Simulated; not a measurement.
The numbers below are computed, except where a source is named.
Yb2+, configuration [Xe] 4f14. Code: a radial shooting solver on a logarithmic mesh with Libxc functionals. Model: scalar-relativistic Kohn-Sham, LB94 model potential, spin-polarised, spherical densities, finite nucleus; Fermi nuclear charge, rms radius 5.3108 fm.

Radial electron density D(r) = 4 pi r^2 rho(r):

| r (bohr) | D(r) (e/bohr) |
|---|---|
| 0.002767 | 27.07 |
| 0.003221 | 32.98 |
| 0.00375 | 39.75 |
| 0.004365 | 47.33 |
| 0.005082 | 55.57 |
| 0.005916 | 64.20 |
| 0.006832 | 72.35 |
| 0.007954 | 80.41 |
| 0.00926 | 87.26 |
| 0.01078 | 92.21 |
| 0.01255 | 94.73 |
| 0.01461 | 94.60 |
| 0.01687 | 92.30 |
| 0.01964 | 88.58 |
| 0.02287 | 85.19 |
| 0.02662 | 84.22 |
| 0.03099 | 87.51 |
| 0.03579 | 95.14 |
| 0.04167 | 106.7 |
| 0.04851 | 118.6 |
| 0.05647 | 126.2 |
| 0.06574 | 125.9 |
| 0.07653 | 117.5 |
| 0.08838 | 106.2 |
| 0.1029 | 97.69 |
| 0.1198 | 98.25 |
| 0.1394 | 106.6 |
| 0.1623 | 114.0 |
| 0.189 | 110.5 |
| 0.2183 | 94.41 |
| 0.2541 | 72.10 |
| 0.2958 | 57.09 |
| 0.3444 | 55.68 |
| 0.4009 | 62.15 |
| 0.463 | 65.33 |
| 0.539 | 59.50 |
| 0.6275 | 46.59 |
| 0.7305 | 33.04 |
| 0.8504 | 23.23 |
| 0.99 | 17.42 |
| 1.143 | 13.85 |
| 1.331 | 10.58 |
| 1.549 | 7.356 |
| 1.804 | 4.488 |
| 2.1 | 2.350 |
| 2.445 | 1.036 |
| 2.823 | 0.3999 |
| 3.287 | 0.1198 |
| 3.826 | 0.02887 |
| 4.455 | 0.005590 |
| 5.186 | 0.0008687 |
| 6.037 | 0.0001062 |

D(r) has 4 maxima, at r = 0.0134, 0.0607, 0.169, 0.456 bohr, and minima at 0.0258, 0.110, 0.323 bohr, inside which lie 1.92, 11.09, 29.79 electrons.

Timing: the calculation behind this needed 9.3 s of wall time on one thread (processor not recorded).
